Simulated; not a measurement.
All-electron atom: Fm98+ in [He].

Method: scalar-relativistic Kohn-Sham, PBE, spin-unpolarised, spherical densities, point nucleus; computed with a radial shooting solver on a logarithmic mesh with Libxc functionals.

Energy parts (eV):
| part | energy |
|---|---|
| total | -321043.44 |
| kinetic | 468743.23 |
| electron-nucleus | -791963.78 |
| Hartree | 4423.49 |
| exchange-correlation | -2246.39 |

Orbitals (lengths in bohr, moments of r in powers of bohr; <r^-3> diverges for s and p1/2):
orbital  occ.  eigenvalue (eV)      <r^2>      <r>      <r^4>  <r^-3>
1s          2        -158608.4  0.0002018  0.01191  1.198e-07       -

The highest occupied level is 1s at -158608 eV. The density falls to 0.001 e/bohr^3 at r = 0.10 bohr. For comparison, the ionisation energy in NIST's Atomic Spectra Database is 158171 eV (theoretical). In exact Kohn-Sham theory the highest level is minus the ionisation energy, but local and semilocal functionals leave it too shallow, through self-interaction and a potential that decays too fast; potentials with the right tail come closer. Summed over all electrons, <r^2> = 0.0004035 bohr^2, which gives a Langevin (diamagnetic) susceptibility term of -0.00032 x 10^-6 cm^3/mol.

Beside tabulated values, note that scalar-relativistic runs lack spin-orbit coupling.

Time and hardware: the calculation behind this took 0.02 s (wall time) on one thread (processor not recorded).
